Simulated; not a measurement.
`CSB[SiH2]O` → `BSC` + `O[SiH]`  (silylene formation by 1,1-elimination)

Program: an electronic-structure code. Geometries: PBE0-D4/def2-TZVP. ΔE: electronic, gas phase. CBS: MP2 limit from def2 TZ/QZ plus the TZ coupled-cluster correction, frozen cores. This one scheme is used for every species. Functionals use def2-TZVPP. B3LYP here is the variant with VWN-RPA as its local correlation; programs differ in this. HSE06 is defined as in plane-wave codes. One conformer a species, not always the lowest.

`CSB[SiH2]O`:

Cartesian coordinates in Å:
```
C 0.854 2.023 -1.368
S -0.113 1.172 -0.097
B 0.184 -0.541 -0.276
Si -0.704 -1.780 1.032
O -1.691 -1.018 2.121
H 0.181 2.636 -1.969
H 1.357 1.293 -1.998
H 1.587 2.669 -0.885
H 0.910 -0.927 -1.145
H -1.574 -2.761 0.331
H 0.367 -2.554 1.734
H -1.358 -0.212 2.519
```

`BSC`:

Z-matrix (Å, degrees):
```
C
S 1 1.809
H 1 1.090 2 109.0
H 1 1.088 2 109.9 3 -120.5
H 1 1.090 2 109.1 3 118.9
B 2 1.749 1 105.8 3 120.7
H 6 1.193 2 115.9 1 -180.0
H 6 1.194 2 121.2 1 0.0
```

`O[SiH]`:

Z-matrix (Å, degrees):
```
O
Si 1 1.657
H 1 0.961 2 114.2
H 2 1.532 1 94.4 3 180.0
```

```json
{"level": "LDA (SPW92)", "ΔE (kJ/mol)": "196.0", "difference from CCSD(T)/CBS": "26.1"}
{"level": "PBE-D4", "ΔE (kJ/mol)": "173.3", "difference from CCSD(T)/CBS": "3.4"}
{"level": "revPBE-D4", "ΔE (kJ/mol)": "169.8", "difference from CCSD(T)/CBS": "-0.1"}
{"level": "BLYP-D4", "ΔE (kJ/mol)": "151.6", "difference from CCSD(T)/CBS": "-18.3"}
{"level": "r2SCAN-D4", "ΔE (kJ/mol)": "187.8", "difference from CCSD(T)/CBS": "17.9"}
{"level": "B97M-V", "ΔE (kJ/mol)": "170.9", "difference from CCSD(T)/CBS": "1.0"}
{"level": "PBE0-D4", "ΔE (kJ/mol)": "184.0", "difference from CCSD(T)/CBS": "14.1"}
{"level": "r2SCANh-D4", "ΔE (kJ/mol)": "189.3", "difference from CCSD(T)/CBS": "19.4"}
{"level": "r2SCAN0-D4", "ΔE (kJ/mol)": "191.4", "difference from CCSD(T)/CBS": "21.5"}
{"level": "HSE06-D4", "ΔE (kJ/mol)": "183.7", "difference from CCSD(T)/CBS": "13.8"}
{"level": "BHLYP-D4", "ΔE (kJ/mol)": "175.1", "difference from CCSD(T)/CBS": "5.2"}
{"level": "CAM-B3LYP-D4", "ΔE (kJ/mol)": "168.5", "difference from CCSD(T)/CBS": "-1.4"}
{"level": "ωB97X-V", "ΔE (kJ/mol)": "177.6", "difference from CCSD(T)/CBS": "7.7"}
{"level": "ωB97M-V", "ΔE (kJ/mol)": "159.1", "difference from CCSD(T)/CBS": "-10.8"}
{"level": "B2PLYP", "ΔE (kJ/mol)": "159.4", "difference from CCSD(T)/CBS": "-10.5"}
{"level": "PBE-QIDH", "ΔE (kJ/mol)": "185.5", "difference from CCSD(T)/CBS": "15.6"}
{"level": "PBE", "ΔE (kJ/mol)": "164.1", "difference from CCSD(T)/CBS": "-5.8"}
{"level": "revPBE", "ΔE (kJ/mol)": "149.7", "difference from CCSD(T)/CBS": "-20.2"}
{"level": "BLYP", "ΔE (kJ/mol)": "133.1", "difference from CCSD(T)/CBS": "-36.8"}
{"level": "r2SCAN", "ΔE (kJ/mol)": "185.2", "difference from CCSD(T)/CBS": "15.3"}
{"level": "PBE0", "ΔE (kJ/mol)": "175.9", "difference from CCSD(T)/CBS": "6.0"}
{"level": "B3LYP", "ΔE (kJ/mol)": "148.9", "difference from CCSD(T)/CBS": "-21.0"}
{"level": "r2SCAN0", "ΔE (kJ/mol)": "188.3", "difference from CCSD(T)/CBS": "18.4"}
{"level": "HSE06", "ΔE (kJ/mol)": "176.0", "difference from CCSD(T)/CBS": "6.1"}
{"level": "BHLYP", "ΔE (kJ/mol)": "162.4", "difference from CCSD(T)/CBS": "-7.5"}
{"level": "CAM-B3LYP", "ΔE (kJ/mol)": "160.0", "difference from CCSD(T)/CBS": "-9.9"}
{"level": "LC-ωPBE", "ΔE (kJ/mol)": "184.7", "difference from CCSD(T)/CBS": "14.8"}
{"level": "RPA@PBE/def2-TZVPP", "ΔE (kJ/mol)": "146.1", "difference from CCSD(T)/CBS": "-23.8"}
{"level": "HF/def2-SVP", "ΔE (kJ/mol)": "150.5", "difference from CCSD(T)/CBS": "-19.4"}
{"level": "MP2/def2-SVP", "ΔE (kJ/mol)": "166.1", "difference from CCSD(T)/CBS": "-3.8"}
{"level": "CCSD/def2-SVP", "ΔE (kJ/mol)": "150.4", "difference from CCSD(T)/CBS": "-19.5"}
{"level": "MP2/def2-TZVPP", "ΔE (kJ/mol)": "176.0", "difference from CCSD(T)/CBS": "6.1"}
{"level": "SCS-MP2/def2-TZVPP", "ΔE (kJ/mol)": "165.5", "difference from CCSD(T)/CBS": "-4.4"}
{"level": "CCSD/def2-TZVPP", "ΔE (kJ/mol)": "160.9", "difference from CCSD(T)/CBS": "-9.0"}
{"level": "CCSD(T)/def2-TZVPP", "ΔE (kJ/mol)": "163.7", "difference from CCSD(T)/CBS": "-6.2"}
{"level": "HF/def2-QZVPP", "ΔE (kJ/mol)": "152.0", "difference from CCSD(T)/CBS": "-17.9"}
{"level": "MP2/def2-QZVPP", "ΔE (kJ/mol)": "179.4", "difference from CCSD(T)/CBS": "9.5"}
{"level": "SCS-MP2/def2-QZVPP", "ΔE (kJ/mol)": "169.2", "difference from CCSD(T)/CBS": "-0.7"}
{"level": "MP2/CBS(def2)", "ΔE (kJ/mol)": "182.2", "difference from CCSD(T)/CBS": "12.3"}
{"level": "CCSD/CBS(def2)", "ΔE (kJ/mol)": "167.1", "difference from CCSD(T)/CBS": "-2.8"}
{"level": "CCSD(T)/CBS", "ΔE (kJ/mol)": "169.9", "difference from CCSD(T)/CBS": "0"}
```

(1) What do rigid-rotor, harmonic-oscillator terms from PBE0-D4/def2-TZVP frequencies (298.15 K, 1 bar) make of the CCSD(T)/CBS value? (Estimate.)

Largest T1 diagnostic among the species: 0.016.

Answers

(1) Computed: ΔZPE = -5.6 kJ/mol, ΔH = +165.1 kJ/mol, ΔS = 148 J/(mol·K), ΔG = +121.1 kJ/mol.

From r2SCAN to r2SCAN0 (25 % exact exchange), in def2-TZVPP and without D4, ΔE moves by +3.1 kJ/mol. In def2-TZVPP, CCSD(T) changes the Hartree–Fock value by +11.2 kJ/mol (the triples alone add +2.8 kJ/mol) and MP2 changes it by +23.5 kJ/mol.

CCSD(T)/CBS has its own doubt, a few kJ/mol and more with outer-core shells, so smaller differences from it don't rank the levels.

Wall-clock times of runs on species here (4 to 12 atoms): CCSD(T)/def2-SVP single point (3 runs), 0.2 to 5 s each on 2 to 4 threads; PBE-D4/def2-TZVPP single point (3 runs), 0.4 to 2.7 s each on 2 to 4 threads; B3LYP-D4/def2-TZVPP single point (3 runs), 0.4 to 5.5 s each on 2 to 4 threads; r2SCANh-D4/def2-TZVPP single point (3 runs), 0.75 to 5.5 s each on 2 to 4 threads; CCSD(T)/def2-QZVPP single point, 8.5 s on 4 threads; PBE0-D4/def2-TZVP vibrational analysis (3 runs), 6 s to 2.5 min each on 2 to 4 threads. The processor was Arm Neoverse V2 (where recorded). Some hosts were shared, so the times are rough. The program was a development build.
